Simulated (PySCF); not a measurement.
# Distorted geometries of ThO2(H2O)4

ThO2(H2O)4 (singlet; a saddle point, relaxed within its symmetry). PySCF 2.14.0, RKS B3LYP, Th Stuttgart RSC 1997 with ECP60, O def2-SVP, H def2-SVP; non-relativistic Hamiltonian with scalar-relativistic core potentials where named; density fitting; no spin-orbit coupling. Relaxed geometry:

```xyz
15

Th    0.0000    0.0000    0.0000
O     0.0000    0.0000    1.9808
O     0.0000    0.0000   -1.9808
O     2.6638    0.0347    0.0000
H     3.1587   -0.2446    0.7828
H     3.1587   -0.2446   -0.7828
O    -0.0347    2.6638    0.0000
H     0.2446    3.1587    0.7828
H     0.2446    3.1587   -0.7828
O    -2.6638   -0.0347    0.0000
H    -3.1587    0.2446    0.7828
H    -3.1587    0.2446   -0.7828
O     0.0347   -2.6638    0.0000
H    -0.2446   -3.1587    0.7828
H    -0.2446   -3.1587   -0.7828
```

**Question.** Order these distorted geometries by energy above the relaxed one, lowest first.
A.
```xyz
15

Th   -0.0365   -0.1145    0.0070
O    -0.0300   -0.1697    2.0889
O     0.0284   -0.0701   -1.9973
O     2.7327   -0.0864    0.1078
H     3.2121   -0.4653    0.7099
H     3.2960   -0.0802   -0.6563
O    -0.0518    2.6933   -0.1987
H     0.1475    3.2424    0.7594
H     0.1743    3.3865   -0.7885
O    -2.7340   -0.0155   -0.0556
H    -3.0911    0.1880    0.9156
H    -3.3341    0.4756   -0.9492
O    -0.0514   -2.7763   -0.0118
H    -0.0352   -3.1764    0.7843
H    -0.2269   -3.0314   -0.7154
```
B.
```xyz
15

Th    0.0779   -0.0426    0.0561
O    -0.0783   -0.0256    1.8568
O    -0.0861   -0.0026   -2.0010
O     2.6913   -0.0065    0.0990
H     3.2106   -0.2245    0.7665
H     3.1537   -0.2644   -0.7739
O    -0.0284    2.7052   -0.0938
H     0.2402    3.1638    0.8523
H     0.2746    3.2120   -0.7717
O    -2.5987   -0.0145   -0.0568
H    -3.1848    0.3003    0.7863
H    -3.1818    0.2800   -0.7621
O     0.0577   -2.7955    0.0427
H    -0.2349   -3.2147    0.7759
H    -0.3129   -3.0704   -0.7765
```
C.
```xyz
15

Th    0.0542   -0.0803   -0.0616
O     0.0214    0.0552    2.0184
O     0.0830   -0.0192   -1.9241
O     2.6440    0.0681    0.0544
H     3.1022   -0.2957    0.7945
H     3.1442   -0.3126   -0.8847
O    -0.0553    2.6686   -0.0609
H     0.1898    3.1863    0.7614
H     0.2557    3.1592   -0.7326
O    -2.6975    0.0950    0.0395
H    -3.2323    0.2701    0.7859
H    -3.2487    0.1448   -0.6734
O     0.1686   -2.6242   -0.0045
H    -0.2418   -3.0770    0.7186
H    -0.1875   -3.2382   -0.8308
```

**Answer.** C (1.64 eV), B (1.86 eV), A (4.23 eV).

**Question.** Which forces (eV/Å) act in the one that lies 1.86 eV up?

**Answer.** 
```
Th  -0.02  0.11 -7.78
O   -0.58  0.15  6.09
O    0.26 -0.19  1.60
O   -2.76  1.09 -7.19
H    4.08 -1.70  5.12
H   -1.01  0.61  1.99
O   -0.64 -1.29  7.23
H   -0.95 -1.52 -3.79
H    1.60  2.62 -3.27
O   -2.47  1.21  3.47
H    2.32 -1.24 -2.61
H    0.18 -0.01 -0.77
O    2.65  3.47 -2.65
H   -1.88 -2.53  3.53
H   -0.80 -0.77 -0.97
```
Forces carry noise of the integration grid, about 0.01 to 0.03 eV/Å.

Run times: 4 timed runs behind this (inputs of 15 atoms) took 14 s to 2.3 min of wall time each, on 4 threads of Arm Neoverse V2. The hosts were shared, so the times are rough.
